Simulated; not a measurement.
C4H9 (SMILES C[CH]CC), doublet, at a GFN2-xTB geometry; PBE0/STO-3G.

A correct input:

Input for the program:
Input:
```yaml
crystal:
  periodic: [false, false, false]
  atoms:
    - {symbol: C, position_ang: [0.80227852, 1.76477179, -0.15694418]}
    - {symbol: C, position_ang: [0.52141927, 0.40038107, 0.33521225]}
    - {symbol: C, position_ang: [-0.74490807, -0.31053583, 0.05376212]}
    - {symbol: C, position_ang: [-0.53438974, -1.81153526, -0.16655504]}
    - {symbol: H, position_ang: [1.85278878, 1.87333439, -0.43366452]}
    - {symbol: H, position_ang: [-1.48498727, -2.30741758, -0.34953270]}
    - {symbol: H, position_ang: [0.60506598, 2.52119607, 0.61469385]}
    - {symbol: H, position_ang: [0.18232470, 2.00638185, -1.01869520]}
    - {symbol: H, position_ang: [-0.07242301, -2.26159652, 0.70904246]}
    - {symbol: H, position_ang: [0.11552400, -1.97990561, -1.02198077]}
    - {symbol: H, position_ang: [1.21029694, -0.04478302, 1.03354459]}
    - {symbol: H, position_ang: [-1.22945641, 0.12710158, -0.82320378]}
    - {symbol: H, position_ang: [-1.44553349, -0.19280169, 0.89694506]}
basis:
  gaussian:
    orbitals: STO-3G
hamiltonian:
  xc: pbe0
magnetization: {spin_polarized: true, initial_magnetization: 1}
```

It converges to -155.72000 Eh.

Edit:
```diff
 magnetization: {spin_polarized: true, initial_magnetization: 1}
+total_charge: 0.5
```

Question: Predict the outcome of the edited job.

Answer: The charge isn't a whole number. The program stops before any SCF cycle: `Error: invalid value for 'total_charge': a molecule in open space takes a whole number`.

Edit:
```diff
   xc: pbe0
-magnetization: {spin_polarized: true, initial_magnetization: 1}
+magnetization: {spin_polarized: true, initial_magnetization: 3}
```

Question: Predict the outcome of the edited job.

Answer: 3 unpaired electrons were typed, another state of the same parity. The run ends without an error, but with the wrong result: -155.13621 Eh against -155.72000 Eh for the correct input (366.3 kcal/mol). Signs: <S^2> 3.76 in place of 0.75.

Edit:
```diff
   xc: pbe0
-magnetization: {spin_polarized: true, initial_magnetization: 1}
+magnetization: {spin_polarized: true, initial_magnetization: 2}
```

Question: Predict the outcome of the edited job.

Answer: initial_magnetization was given the multiplicity, not the unpaired electrons. The program stops before any SCF cycle: `Error: a molecule whose nuclei and cores have a total charge of 33 cannot have a net charge of 0 together with 2 unpaired electrons`.

Edit:
```diff
 crystal:
-  periodic: [false, false, false]
+  periodic: [true, true, true]
   atoms:
```

Question: Predict the outcome of the edited job.

Answer: periodic was left true beside a Gaussian basis. The program stops before any SCF cycle: `Error: YAML parse error: error: line 2 column 3: crystal: missing field 'lattice' (a structure is typed as 'lattice' and 'atoms', a molecule's as 'atoms' in Å alone, or read from a run's directory, 'checkpoint')`.
